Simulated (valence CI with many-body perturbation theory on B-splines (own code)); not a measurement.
Mt5+: calculated level list

Method: valence CI with perturbative core correlation (CI+MBPT): four valence electrons over a frozen Dirac-Fock core [Rn] 5f14, a basis of 7 s, 7 p, 8 d, 6 f, 4 g, 1 h functions for each j, with the one-electron correlation potential Σ1, the two-electron term Σ2, the three-electron term Σ3, Breit, model QED; selected CI, second order for the rest, scaled by the run's own slope (own B-spline code, finite nucleus).

No measured spectrum was set against this ion. As an estimate, terms of the open shell hold to 2 to 4 % of their energy, and close levels can change places; different configurations can be misplaced against each other by 1,000 to 8,000 cm⁻¹. Among the levels kept, up to 320 cm⁻¹ of a level comes from second order outside the variational space, and about a tenth of that is noise between levels of different J, which matters for small intervals. The start configuration was taken from a lighter ion of the sequence.

Levels 46 to 90 of 207, with energies above the lowest level, (6d3/2^4) J=0. "Leading %" is the weight of the configuration and term that name the level; weights of strongly mixed levels are sums over their largest components and can fall short. In the jj column 3d3/2^4 stands for four electrons in 3d with j = 3/2.

```csv
No.,Configuration,Term,J,E (cm⁻¹),Leading %,Second component,Leading jj,g
46,6d4,3F,4,96283,39,22 % 6d4 1G,6d5/2^4 (74 %),1.147
47,6d4,1G,4,100240,27,18 % 6d3.7s 3G,6d3/2 6d5/2^2 7s (33 %),1.113
48,6d3.7s,5P,2,100770,19,16 % 6d3.7s 3D,6d3/2 6d5/2^2 7s (40 %),1.186
49,6d3.7s,3F,3,102620,51,15 % 6d3.7s 3D,6d3/2 6d5/2^2 7s (77 %),1.089
50,6d3.7s,3F,2,103020,31,26 % 6d3.7s 3D,6d3/2 6d5/2^2 7s (49 %),1.009
51,6d3.7s,3P,1,103710,46,19 % 6d3.7s 5P,6d3/2 6d5/2^2 7s (73 %),1.603
52,6d3.7s,3H,6,105480,97,,6d3/2 6d5/2^2 7s (97 %),1.166
53,6d3.7s,3F,4,106710,47,31 % 6d3.7s 3H,6d3/2 6d5/2^2 7s (95 %),1.066
54,6d4,1D,2,108280,43,14 % 6d4 3F,6d5/2^4 (32 %),1.046
55,6d3.7s,3F,3,109700,54,22 % 6d3.7s 3D,6d3/2 6d5/2^2 7s (66 %),1.162
56,6d3.7s,1H,5,112330,53,34 % 6d3.7s 3H,6d3/2 6d5/2^2 7s (87 %),1.044
57,6d3.7s,3D,3,112530,60,30 % 6d3.7s 3F,6d3/2 6d5/2^2 7s (85 %),1.253
58,6d3.7s,3P,1,113120,40,36 % 6d3.7s 3D,6d3/2 6d5/2^2 7s (67 %),1.005
59,6d3.7s,3P,0,113380,74,19 % 6d4 1S,6d3/2 6d5/2^2 7s (64 %),
60,6d3.7s,3P,2,114550,35,21 % 6d3.7s 3D,6d3/2 6d5/2^2 7s (62 %),1.194
61,6d2.7s2,3F,2,115510,31,19 % 6d3.7s 3D,6d3/2^2 7s^2 (45 %),0.964
62,6d3.7s,3F,4,116340,58,11 % 6d3.7s 1G,6d3/2 6d5/2^2 7s (77 %),1.191
63,6d3.7s,3G,5,123160,51,29 % 6d3.7s 1H,6d5/2^3 7s (77 %),1.161
64,6d3.7s,1F,3,124010,59,14 % 6d3.7s 3D,6d3/2 6d5/2^2 7s (67 %),1.070
65,6d3.7p,5G°,2,124980,37,36 % 6d3.7p 3F°,6d3/2^3 7p1/2 (91 %),0.663
66,6d3.7s,3P,2,125740,44,15 % 6d3.7s 3F,6d3/2 6d5/2^2 7s (55 %),1.187
67,6d3.7s,1D,2,127390,28,20 % 6d3.7s 3D,6d3/2 6d5/2^2 7s (60 %),1.010
68,6d3.7s,3D,1,128610,54,24 % 6d3.7s 1P,6d3/2 6d5/2^2 7s (82 %),0.810
69,6d4,1S,0,130070,39,35 % 6d4 3P,6d5/2^4 (59 %),
70,6d3.7s,3F,4,131740,39,30 % 6d3.7s 1G,6d5/2^3 7s (87 %),1.100
71,6d3.7p,3D°,1,132450,43,27 % 6d3.7p 5F°,6d3/2^3 7p1/2 (86 %),0.612
72,6d2.7s2,3P,0,137940,62,13 % 6d4 1S,6d3/2^2 7s^2 (65 %),
73,6d2.7s2,3F,3,139150,78,7 % 6d3.7s 3D,6d3/2 6d5/2 7s^2 (78 %),1.098
74,6d3.7s,3D,1,139940,52,22 % 6d3.7s 1P,6d5/2^3 7s (69 %),0.862
75,6d3.7s,3D,2,140920,49,18 % 6d3.7s 1D,6d5/2^3 7s (60 %),1.132
76,6d3.7s,3D,3,145340,50,17 % 6d3.7s 1F,6d5/2^3 7s (73 %),1.224
77,6d3.7p,3D°,2,145800,27,21 % 6d3.7p 5F°,6d3/2^2 6d5/2 7p1/2 (94 %),1.014
78,6d3.7p,5G°,3,145830,56,18 % 6d3.7p 3F°,6d3/2^2 6d5/2 7p1/2 (94 %),0.966
79,6d3.7s,1D,2,148070,33,28 % 6d2.7s2 3P,6d3/2 6d5/2 7s^2 (54 %),1.139
80,6d3.7p,3D°,1,149560,36,30 % 6d3.7p 5D°,6d3/2^2 6d5/2 7p1/2 (90 %),1.109
81,6d2.7s2,3F,4,150270,48,40 % 6d2.7s2 1G,6d3/2 6d5/2 7s^2 (77 %),1.132
82,6d3.7p,5D°,0,150760,40,39 % 6d3.7p 3P°,6d3/2^2 6d5/2 7p1/2 (94 %),
83,6d3.7p,3H°,4,152460,30,21 % 6d3.7p 3G°,6d3/2^2 6d5/2 7p1/2 (89 %),1.023
84,6d2.7s2,3P,1,153000,85,8 % 6d3.7s 3P,6d3/2 6d5/2 7s^2 (85 %),1.483
85,6d3.7p,3I°,5,154140,25,17 % 6d3.7p 3H°,6d3/2^2 6d5/2 7p1/2 (94 %),1.037
86,6d3.7p,3D°,2,154590,28,15 % 6d3.7p 5F°,6d3/2^2 6d5/2 7p1/2 (90 %),1.157
87,6d3.7s,1D,2,155610,40,17 % 6d2.7s2 3P,6d5/2^3 7s (54 %),1.126
88,6d3.7p,3F°,3,157880,19,17 % 6d3.7p 5D°,6d3/2^2 6d5/2 7p1/2 (82 %),1.155
89,6d3.7p,5P°,1,160710,26,19 % 6d3.7p 3S°,6d3/2^2 6d5/2 7p1/2 (91 %),1.562
90,6d3.7p,3F°,4,161560,30,14 % 6d3.7p 3H°,6d3/2^2 6d5/2 7p1/2 (90 %),1.127
```

Where two levels of one J and parity lie close, their mixing, g and order are uncertain.

Time and hardware: the calculation behind this took 6.3 min on one thread of Intel Xeon at 2.3 GHz. The host was shared with other jobs, which can slow a run.
